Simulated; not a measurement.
Task: Po II, configuration [Hg] 6p3. Calculated with a radial shooting solver on a logarithmic mesh with Libxc functionals: scalar-relativistic Kohn-Sham, BLYP, spin-polarised, spherical densities, finite nucleus; open shells are filled with parallel spins first (spin-orbit coupling, left out, can overturn this in heavy ions); Fermi nuclear charge, rms radius 5.5628 fm. Some entries of the table are withheld. Estimate them.

orbital  occ.  eigenvalue (hartree)  r(max) (bohr)
1s up       1             -3426.041       0.009481
1s down     1             -3426.039       0.009481
2s up       1             -618.6555        0.05526
2s down     1             -618.6548        0.05526
2p up       3             -528.0106        0.04622
2p down     3             -528.0093        0.04622
3s up       1             -150.3742         0.1559
3s down     1             -150.3730         0.1559
3p up       3             -124.5550         0.1565
3p down     3             -124.5537         0.1565
3d up       5             -98.95807         0.1275
3d down     5             -98.95690         0.1275
4s up       1             -35.19205         0.3496
4s down     1             -35.19010         0.3496
4p up       3             -26.73031         0.3696
4p down     3             -26.72825         0.3696
4d up       5             -17.16482         0.3748
4d down     5             -17.16251         0.3748
4f up       7              -6.66369         0.3345
4f down     7              -6.66109         0.3345
5s up       1              -6.61597         0.7527
5s down     1              -6.61043         0.7528
5p up       3              -4.20427            (1)
5p down     3              -4.19878            (2)
5d up       5              -1.52499         0.9978
5d down     5              -1.51244         0.9969
6s up       1              -0.93230            (3)
6s down     1              -0.87858            (4)
6p up       3              -0.49464          2.239
6p down     0              -0.43645          2.232

Result: 
(1) 5p up r(max) (bohr): 0.8390
(2) 5p down r(max) (bohr): 0.8392
(3) 6s up r(max) (bohr): 1.784
(4) 6s down r(max) (bohr): 1.765

The run behind this needed 0.38 s of wall time on one thread (processor not recorded).
